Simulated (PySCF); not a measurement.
# Structure from NMR data

Molecular formula: CH$_{8}$F$_{2}$Si$_{3}$. Simulated spectra:

1H NMR (500 MHz, computed): δ 5.70 (m, 1H), 5.39 (m, 1H), 4.18 (m, 3H), 3.57 (m, 3H).

13C{1H} NMR (computed): δ 81.8.

PySCF 2.14.0 with density-fitted response routines calculation with GFN2-xTB structure and PBE0/pcSseg-1 with gauge-including orbitals; rapidly exchanging positions averaged, one computed conformer, gas phase, relativity neglected.

Shifts are taken against calculated references (same method and geometry level): 1H (σ = 31.72 ppm) and 13C (σ = 186.93 ppm) vs TMS.

Task: Choose the structure that fits.
A. F[C@@H]([SiH3])[Si@H](F)[SiH3]
B. C[Si@](F)([SiH3])[SiH2]F
C. FC(F)[SiH]([SiH3])[SiH3]

Result: A. 

- The formula gives 0 degrees of unsaturation.
- Carbon types of the structure: 1 × CH, leaving 7 H on heteroatoms.
- δC 81.8: sp3 CH bonded to F and 2 Si; the inductive effect lowers its shielding.
- δH 5.70: hydrogen on a silicon bonded to C, F, Si.
- δH 5.39: hydrogen on an sp3 CH bonded to F and 2 Si; its carbon carries F, hence the downfield position.
- δH 4.18: hydrogen on a silicon bonded to C.
- δH 3.57: hydrogen on a silicon bonded to Si.

The others: FC(F)[SiH]([SiH3])[SiH3] would give 3 signals for carbon-bound and other non-exchanging H, not 4; C[Si@](F)([SiH3])[SiH2]F has carbons computed at 5.0, with a different DEPT pattern.

Splittings by 19F in the carbon and heteronuclear signals aren't shown, as no couplings were computed. Shifts are as computed. Against solution values, carbons near 30 ppm lie about +3 ppm off and those near 130 ppm about +5 ppm. Of 1211 compounds with measured shifts, 218 miss one by over three times the rms of a fit or turn the order of signals round; such compounds aren't used in these exercises. Multiplicities follow the n + 1 count of equivalent neighbours, as no J values were calculated; m marks all less simple cases, F and P coupling included.

Run times: 3 timed runs behind this (PBE0/pcSseg-1 NMR shielding; inputs of 14 atoms) took 19 to 36 s of wall time each, on one thread of Arm Neoverse N1 or Arm Neoverse V2. The hosts were shared with other jobs, which can slow a run.
